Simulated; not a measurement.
Lu19+, configuration [Kr] 4d10 4f6.

Calculated with a radial shooting solver on a logarithmic mesh with Libxc functionals: scalar-relativistic Kohn-Sham, BLYP, spin-polarised, spherical densities, point nucleus; open shells are filled with parallel spins first (spin-orbit coupling, left out, can overturn this in heavy ions).

Energy parts (Ry):
| part | energy |
|---|---|
| total | -28857.7809 |
| kinetic | 31562.9117 |
| electron-nucleus | -69159.1261 |
| Hartree | 9303.4455 |
| exchange-correlation | -565.0120 |

Orbitals (lengths in bohr, moments of r in powers of bohr):
orbital,occ.,eigenvalue (Ry),<r>
1s down,1,-4685.892,0.01932
1s up,1,-4685.891,0.01932
2s up,1,-828.2385,0.08183
2s down,1,-828.2288,0.08183
2p up,3,-733.0130,0.07292
2p down,3,-733.0063,0.07292
3s up,1,-216.5228,0.2126
3s down,1,-216.1773,0.2123
3p up,3,-187.9479,0.2122
3p down,3,-187.6025,0.2120
3d up,5,-153.6341,0.1924
3d down,5,-153.3704,0.1921
4s up,1,-71.24265,0.4660
4s down,1,-70.62031,0.4665
4p up,3,-61.55689,0.4894
4p down,3,-60.95506,0.4901
4d up,5,-48.96093,0.5105
4d down,5,-48.37128,0.5118
4f up,6,-34.92981,0.5227
4f down,0,-34.31552,0.5261

The highest occupied level is 4f up at -475.24 eV. Summed over all electrons, <r^2> = 7.936 bohr^2, which gives a Langevin (diamagnetic) susceptibility term of -6.29 x 10^-6 cm^3/mol.

Cost: the calculation behind this took 0.24 s of wall time on one thread (processor not recorded).
